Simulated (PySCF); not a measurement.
# Excitation energies in several basis sets

Compound: C₃H₆SeSi.
InChI=1S/C3H6SeSi/c1-3-2-5-4-3/h1-2,5H2

TDDFT with PBE0 (PySCF), vertical singlets, core orbitals frozen in the response, spherical d and f functions. One conformer (not necessarily the lowest) at the PBE0-D3(BJ)/def2-SVP geometry, without solvent, vibrations or thermal averaging. The PBE0/6-31G* calculation is non-relativistic and has no spin–orbit coupling, an omission that weighs most on selenium.

| basis | functions | diffuse | S1 (eV) | S2 (eV) | S3 (eV) | S4 (eV) | S5 (eV) | LUMO (eV) | α (au) |
| --- | --- | --- | --- | --- | --- | --- | --- | --- | --- |
| 6-31G* | 104 | no | 4.31 | 4.89 | 5.76 | 6.50 | 6.53 | -0.39 | 75.3 |
| def2-SVP | 122 | no | 4.50 | 5.09 | 5.64 | 6.65 | 6.68 | -0.26 | 77.7 |
| def2-SVPD | 173 | yes | 4.30 | 4.78 | 5.28 | 5.74 | 6.36 | -0.59 | 90.3 |
| aug-cc-pVDZ | 186 | yes | 4.26 | 4.74 | 5.15 | 5.30 | 5.86 | -0.69 | 91.9 |
| def2-TZVP | 214 | no | 4.37 | 4.86 | 5.40 | 6.23 | 6.41 | -0.51 | 86.7 |
| def2-TZVPD | 265 | yes | 4.30 | 4.73 | 5.21 | 5.52 | 6.11 | -0.64 | 91.7 |

Q: Compare the sets with the largest diffuse one.

A: States are compared by their number. Against the largest diffuse basis here (def2-TZVPD, itself not a converged limit), sets without diffuse functions differ by up to 0.20 eV in S1 and 0.57 eV in S5; the smaller diffuse sets differ by up to 0.05 and 0.25 eV. State by state, the largest deviation of a set without diffuse functions is S1 0.20, S2 0.36, S3 0.55, S4 1.13, S5 0.57 eV. The same number needn't mean the same state in each row. Against def2-TZVPD the polarisability deviates by -18% in 6-31G*, -15% in def2-SVP, -2% in def2-SVPD, 0% in aug-cc-pVDZ, -5% in def2-TZVP.

Wall-clock times with 11 atoms in the input: TDDFT PBE0/6-31G*, 11 s; TDDFT PBE0/def2-SVP, 13 s; TDDFT PBE0/aug-cc-pVDZ, 27 s; TDDFT PBE0/def2-TZVP, 32 s; TDDFT PBE0/def2-SVPD, 40 s; TDDFT PBE0/def2-TZVPD, 47 s. They ran on one thread of Arm Neoverse V2. This isn't a like-for-like benchmark. The hosts were shared, so the times are rough.
